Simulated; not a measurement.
Problem. Md4.25+, 96.75 electrons, occupied as [Hg] 5f(up 6, down 6) 6p(up 2.5, down 2.25) (fractional occupations, a model configuration). Method: scalar-relativistic Kohn-Sham, r2SCAN, spin-polarised, spherical densities, finite nucleus; meta-GGA in the generalised Kohn-Sham scheme; Fermi nuclear charge, rms radius 5.89 fm (estimated from 0.836 A^(1/3) + 0.57 fm); computed with a radial shooting solver on a logarithmic mesh with Libxc functionals. Some entries of the table are withheld. Estimate them.

| orbital | occ. | eigenvalue (hartree) | <r^2> (bohr^2) | <1/r> (bohr^-1) |
|---|---|---|---|---|
| 1s up | 1 | -5380.647 | 0.0001988 | 146.7 |
| 1s down | 1 | -5380.646 | 0.0001988 | 146.7 |
| 2s up | 1 | -1046.960 | 0.002930 | 34.68 |
| 2s down | 1 | -1046.960 | 0.002930 | 34.68 |
| 2p up | 3 | -837.8003 | 0.002774 | 27.27 |
| 2p down | 3 | -837.7999 | 0.002774 | 27.27 |
| 3s up | 1 | -273.9090 | 0.01881 | 12.66 |
| 3s down | 1 | -273.9088 | 0.01881 | 12.66 |
| 3p up | 3 | -216.9025 | 0.02104 | 10.61 |
| 3p down | 3 | -216.9023 | 0.02104 | 10.61 |
| 3d up | 5 | -174.3143 | 0.01771 | 9.710 |
| 3d down | 5 | -174.3140 | 0.01771 | 9.710 |
| 4s up | 1 | -75.04089 | 0.08509 | 5.542 |
| 4s down | 1 | -75.04030 | 0.08509 | 5.542 |
| 4p up | 3 | -56.44815 | 0.1021 | 4.747 |
| 4p down | 3 | -56.44758 | 0.1021 | 4.747 |
| 4d up | 5 | -40.13446 | 0.1104 | 4.276 |
| 4d down | 5 | -40.13382 | 0.1104 | 4.276 |
| 4f up | 7 | -23.76848 | 0.1041 | 3.932 |
| 4f down | 7 | -23.76787 | 0.1041 | 3.932 |
| 5s up | 1 | -18.72005 | 0.3478 | 2.556 |
| 5s down | 1 | -18.71837 | 0.3478 | 2.556 |
| 5p up | 3 | -12.77736 | 0.4493 | 2.169 |
| 5p down | 3 | -12.77627 | 0.4493 | 2.169 |
| 5d up | 5 | -7.15007 | 0.6024 | 1.829 |
| 5d down | 5 | -7.14880 | 0.6020 | 1.829 |
| 6s up | 1 | (1) | 1.630 | (2) |
| 6s down | 1 | (3) | 1.627 | (4) |
| 6p up | 2.5 | -2.64108 | 2.458 | 0.8701 |
| 6p down | 2.25 | -2.62888 | 2.460 | 0.8701 |
| 5f up | 6 | -1.99604 | 1.212 | 1.305 |
| 5f down | 6 | -1.99207 | 1.209 | 1.307 |

Solution. 
(1) 6s up eigenvalue (hartree): -4.08936
(2) 6s up <1/r> (bohr^-1): 1.101
(3) 6s down eigenvalue (hartree): -4.07888
(4) 6s down <1/r> (bohr^-1): 1.103

The run behind this took 0.3 s of wall time on one thread (processor not recorded).
